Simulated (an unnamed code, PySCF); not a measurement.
Stretching the N3–H4 bond in H3NSe (SMILES N[SeH]) (multiplicity 1 held, fragments rigid). Energies count from the point at 1.012 Å.
Geometry at that point (charge 0, multiplicity 1):
```xyz
5

Se    -0.043     0.316     0.233
H     -1.267     0.773    -0.478
N      0.367    -1.227    -0.725
H      0.548    -1.011    -1.696
H     -0.386    -1.901    -0.661
```

```json
[
 {"level": "R-HF/3-21G", "energy at R = 3.238 Å (kcal/mol)": "206.92", "cost": "-"},
 {"level": "U-HF/LANL2DZ", "energy at R = 3.238 Å (kcal/mol)": "83.14", "cost": "-"},
 {"level": "R-PBE/cc-pVTZ", "energy at R = 3.238 Å (kcal/mol)": "126.49", "cost": "×1"},
 {"level": "R-r2SCAN/cc-pVTZ", "energy at R = 3.238 Å (kcal/mol)": "136.24", "cost": "×3"},
 {"level": "U-r2SCAN/cc-pVTZ", "energy at R = 3.238 Å (kcal/mol)": "101.86", "cost": "-"},
 {"level": "R-B3LYP/LANL2DZ", "energy at R = 3.238 Å (kcal/mol)": "145.42", "cost": "-"},
 {"level": "U-B3LYP/LANL2DZ", "energy at R = 3.238 Å (kcal/mol)": "105.96", "cost": "-"},
 {"level": "R-B3LYP/cc-pVTZ", "energy at R = 3.238 Å (kcal/mol)": "140.23", "cost": "×0.9"},
 {"level": "U-B3LYP/cc-pVTZ", "energy at R = 3.238 Å (kcal/mol)": "103.91", "cost": "-"},
 {"level": "R-wB97X-V/cc-pVTZ", "energy at R = 3.238 Å (kcal/mol)": "168.12", "cost": "×2"},
 {"level": "U-wB97X-V/cc-pVTZ", "energy at R = 3.238 Å (kcal/mol)": "107.35", "cost": "-"},
 {"level": "R-MP2/cc-pVTZ", "energy at R = 3.238 Å (kcal/mol)": "134.12", "cost": "-"},
 {"level": "U-MP2/cc-pVTZ", "energy at R = 3.238 Å (kcal/mol)": "111.45", "cost": "-"},
 {"level": "R-SCS-MP2/cc-pVTZ", "energy at R = 3.238 Å (kcal/mol)": "127.39", "cost": "-"},
 {"level": "U-CCSD/cc-pVTZ", "energy at R = 3.238 Å (kcal/mol)": "106.07", "cost": "-"},
 {"level": "R-CCSD(T)/cc-pVTZ", "energy at R = 3.238 Å (kcal/mol)": "95.73", "cost": "×5"},
 {"level": "U-CCSD(T)/cc-pVTZ", "energy at R = 3.238 Å (kcal/mol)": "106.37", "cost": "-"},
 {"level": "CASSCF(2,2)/cc-pVTZ", "energy at R = 3.238 Å (kcal/mol)": "96.38", "cost": "-"},
 {"level": "SC-NEVPT2 on CASSCF(2,2)/cc-pVTZ", "energy at R = 3.238 Å (kcal/mol)": "108.80", "cost": "-"},
 {"level": "FIC-MRCISD+Q on CASSCF(2,2)/cc-pVTZ", "energy at R = 3.238 Å (kcal/mol)": "107.11", "cost": "-"}
]
```

The rows run from 83.14 (U-HF/LANL2DZ) to 206.92 kcal/mol (R-HF/3-21G). In cc-pVTZ the value moves U-MP2 111.45, U-CCSD 106.07, U-CCSD(T) 106.37, a shift of -5.08 from U-MP2 to U-CCSD(T). The 3 U-functionals in cc-pVTZ without D3 or D4 span 5.49, from U-r2SCAN to U-wB97X-V. R-CCSD(T), at 95.73, lies well below U-CCSD(T) (106.37) and FIC-MRCISD+Q (107.11): coupled cluster on a restricted reference breaks down at so long a bond, so this value is a failure of the method and not the bond's true energy.

R- and RO- levels are restricted; in cc, def2 and unpolarised 6-31G sets they are followed outwards from rest. Unrestricted levels (U-) break spin symmetry where that is lower. Active spaces are followed from a long bond inwards. Levels need not reach the same state.

Correlated levels freeze the cores. Filled d and f shells under p-block atoms count as core. Rows in 3-21G, LANL2DZ carry no dispersion term and start afresh at each structure; the Pople sets are all-electron and without relativity. LANL2DZ brings its own core potentials from Na on.

Doubts at one or more of the structures used: a restricted determinant that unrestricted orbitals would lower (R-HF/3-21G, R-PBE/cc-pVTZ, R-r2SCAN/cc-pVTZ, R-B3LYP/cc-pVTZ, R-wB97X-V/cc-pVTZ, R-MP2/cc-pVTZ, R-SCS-MP2/cc-pVTZ, R-CCSD(T)/cc-pVTZ); a spin-contaminated determinant (U-HF/LANL2DZ, U-r2SCAN/cc-pVTZ, U-B3LYP/LANL2DZ, U-B3LYP/cc-pVTZ, U-wB97X-V/cc-pVTZ, U-MP2/cc-pVTZ, U-CCSD/cc-pVTZ, U-CCSD(T)/cc-pVTZ); other coupled-cluster roots lie near (R-CCSD(T)/cc-pVTZ); T1 above 0.05 (R-CCSD(T)/cc-pVTZ).

Programs: the unnamed code with Gaussian orbitals; PySCF for 3-21G rows, LANL2DZ rows. Values without a source in brackets are computed.

Costs are rough ratios of core time to R-PBE/cc-pVTZ (about 2.4 s over the structures, on one shared machine); a dash marks a level with no comparable run of its own.
